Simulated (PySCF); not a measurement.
Molecule: `[Se](=O)(F)F`, F2OSe.

Cartesian coordinates in Å; atom numbers follow the order of the lines, from 1:
```xyz
4

O    -0.201    1.495   -0.211
Se   -0.015    0.131    0.561
F     1.365   -0.637   -0.191
F    -1.128   -0.979   -0.204
```

Geometry PBE0-D3(BJ)/def2-SVP throughout; GIAO in PySCF, gas phase, one conformer, non-relativistic; equivalent atoms averaged; basis pcSseg-2.

(1) How do the absolute shieldings σ depend on the functional? (ppm; last column core-seconds on shared hosts with different chips, so compare them loosely; the GGAs took longer than the global hybrids here, which isn't the general rule, and the cause wasn't traced)

(2) Which nucleus moves most, in ppm?

## Answers

(1) 
```
functional                    kind      O1    Se2  F3/F4  core-s
        HF            Hartree–Fock   -23.9  534.6  205.2     5.2
       LDA                     LDA  -119.5  225.7   63.2      12
       PBE                     GGA  -102.7  303.4   78.0      13
      BLYP                     GGA  -115.0  252.8   75.3      13
      BP86                     GGA  -105.4  285.2   77.4      13
      OPBE                     GGA   -75.0  372.1   97.1      13
       KT2                     GGA  -100.2  399.8   80.4      14
       KT3                     GGA   -87.2  404.8   93.9      14
     B97-D                     GGA   -99.1  278.5   87.5      13
     B3LYP           global hybrid  -104.2  290.2  103.9     9.1
      PBE0           global hybrid   -87.9  351.6  114.0     8.6
  mPW1PW91           global hybrid   -90.6  336.7  114.2     8.6
      WP04           global hybrid  -112.8  239.3  114.6     6.8
     B97-2           global hybrid   -84.9  337.9  116.1     6.5
 BHandHLYP           global hybrid   -81.6  364.9  144.1     6.6
 CAM-B3LYP  range-separated hybrid   -95.8  288.5  116.7      14
   wB97X-D  range-separated hybrid   -83.4  325.1  121.8     8.8
   LC-wPBE  range-separated hybrid   -67.0  318.9  134.5      12
```

(2) Se2 (selenium bonded to 2 F, O): from 225.7 ppm with LDA to 534.6 ppm with HF. The smallest spread is 95.6 ppm, at O1.

Relativistic effects, spin–orbit coupling among them, are left out; they matter for Se and for the light atoms bonded to it.

Hardware for the timed runs behind this: one thread of Arm Neoverse V1 or Intel Xeon 6975P-C (where recorded). Some machines were shared with other jobs.
